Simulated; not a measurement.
Reactions of FH$_{3}$OSeSi (`O[SiH](F)[SeH]`).

Program: an electronic-structure code. Geometries: PBE0-D4/def2-TZVP. ΔE: electronic, gas phase. CCSD(T)/CBS is the MP2 limit (def2-TZVPP, def2-QZVPP) plus CCSD(T) − MP2 in def2-TZVPP, frozen cores. This one scheme is used for every species. DFT in def2-TZVPP. Open shells (•) are unrestricted, without spin–orbit coupling. Elements past krypton have def2 core potentials. For Br, Se, Sn outer-core shells are correlated without core-valence functions, which leaves a few kJ/mol of doubt a bond. Scalar relativity is left out up to krypton. One conformer a species, not always the lowest.

```tsv
reaction	CCSD(T)/CBS(def2) (kcal/mol)
`O[SiH](F)[SeH]` + `FC1C=N1` → `FC1([SeH])C=N1` + `O[SiH2]F`	?
`O[SiH](F)[SeH]` + `C[S][Zn][F]` → `F[SiH](F)[SeH]` + `C[S][Zn][OH]`	?
`O[SiH](F)[SeH]` + `C[SiH](O)O` → `C[Si@H](O)O[Si@@H](O)F` + H₂Se	-18.5
`O[SiH](F)[SeH]` + `C[SiH](O)F` → `O[Si@H](F)C[Si@H](O)F` + H₂Se	?
`O[SiH](F)[SeH]` + `[SiH3]O[SiH](Br)O[SiH3]` → `F[SiH]([SeH])O[SiH3]` + `O[SiH](Br)O[SiH3]`	1.0
`O[SiH](F)[SeH]` → `[SeH]`• + `O[SiH]F`•	90.5
`O[SiH](F)[SeH]` → `[OH]`• + `F[SiH][SeH]`•	137.7
`O[SiH](F)[SeH]` + H₂ → `O[SiH2][SeH]` + H–F	31.9
`O[SiH](F)[SeH]` + `C[O][SnH]([Cl])[Cl]` → `[Cl][SnH]([Cl])[SeH]` + `CO[SiH](O)F`	-25.1
`O[SiH](F)[SeH]` + `O[SiH2]F` → `O[SiH](F)O[SiH2]F` + H₂Se	-16.6
```

Task: Fill in the missing values. (An estimate is asked.)

Result: The calculation gave: `O[SiH](F)[SeH]` + `FC1C=N1` → `FC1([SeH])C=N1` + `O[SiH2]F`: +28.9 kcal/mol; `O[SiH](F)[SeH]` + `C[S][Zn][F]` → `F[SiH](F)[SeH]` + `C[S][Zn][OH]`: +0.2 kcal/mol; `O[SiH](F)[SeH]` + `C[SiH](O)F` → `O[Si@H](F)C[Si@H](O)F` + H₂Se: +9.2 kcal/mol.

Largest T1 diagnostic: 0.015, for `C[S][Zn][OH]`.

Wall times of runs on species here (2 to 14 atoms): PBE0-D4/def2-TZVPP single point (26 runs), 0.05 to 10 s each on 2 to 4 threads, plus one NVIDIA H100 GPU for 3 of the runs; PBE0-D4/def2-TZVP vibrational analysis (22 runs), 0.15 s to 3.5 min each on 2 to 4 threads. They ran on various AMD EPYC, Arm Neoverse and Intel Xeon processors (where recorded). Some hosts and some GPUs were shared with other jobs. The program was a development build.
